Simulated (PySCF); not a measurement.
Compound: CH7B3.
Bonds: B1–C2, C2–B3, C2–B4. Hydrogens: H5, H6 on B1; H7 on C2; H8, H9 on B3; H10, H11 on B4.

The calculation used MP2 and CCSD/aug-cc-pVDZ in PySCF, restricted Hartree–Fock reference, 4 core orbitals frozen, non-relativistic, gas phase, PBE0-D3(BJ)/def2-SVP geometry.

E(HF) = -115.95435 Eh.

How large is the problem?

155 basis functions and 28 electrons; 4 orbitals frozen, which leaves o = 10 correlated occupied and v = 141 virtual orbitals. That is o·v = 1410 singles and o·v(o·v + 1)/2 = 994755 distinct closed-shell doubles amplitudes before symmetry; the costliest CCSD step grows as o²v⁴ = 4.0 × 10^10.

What are the MP2 and CCSD correlation energies?

MP2 -0.4128 Eh and CCSD -0.4706 Eh, which gives totals of -116.36717 and -116.42493 Eh. That is 0.640 eV for each correlated electron at CCSD (1236 kJ/mol in all, 0.404 % of the total energy); MP2 gives 87.7 % of the CCSD value.

What is the T1 diagnostic?

0.0152, below the customary warning level of 0.02. It is the norm of the spatial-orbital singles amplitudes over the root of the number of correlated electrons, so the norm is 0.068.

How does correlation change the dipole moment?

HF gives 0.41 D and CCSD (unrelaxed density) 0.55 D, a change of +0.14 D.

No triples correction and no basis-set extrapolation were made.

One conformer stands for the species.

Time and hardware: the PySCF run behind this (11 atoms in its input) needed 3.4 min of wall time on one thread (processor not recorded).
